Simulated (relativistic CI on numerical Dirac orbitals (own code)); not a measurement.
Crystal-field levels of Hs4+, 6d4

Calculated by Dirac-Coulomb-Breit CI, separate exchange-only KLI orbitals for each configuration, QED by a radiative potential, valence Slater integrals scaled by 0.9, one configuration in a parametric crystal field (own radial code). With so little scaling, terms lie 10 to 35 % too far apart, which can change the order of excited levels.

Field parameters in Wybourne normalisation: D4h B²₀ = −7Ds, B⁴₀ = 21(Dq − Dt), B⁴₄ = 21√(5/14) Dq. The field is a parameter set, without covalency.

S is read from ⟨S²⟩ = S(S + 1).

Levels (cm⁻¹, degeneracy): 0 (1), 8482 (2), 9723 (1), 12980 (1), 13189 (2), 13294 (1), 13494 (1), 24949 (1), 24972 (1), 26000 (2), 26441 (1), 36558 (1).

Task: Which field gives this pattern?
A. D4h, 10Dq = 42400, Ds = 2180, Dt = 300 cm⁻¹
B. D4h, 10Dq = 42400, Ds = 550, Dt = 300 cm⁻¹
C. D4h, 10Dq = 42400, Ds = -270, Dt = 300 cm⁻¹
D. D4h, 10Dq = 42400, Ds = 950, Dt = 300 cm⁻¹

Result: C. D4h, 10Dq = 42400, Ds = -270, Dt = 300 cm⁻¹, ground level with S = 1.02.
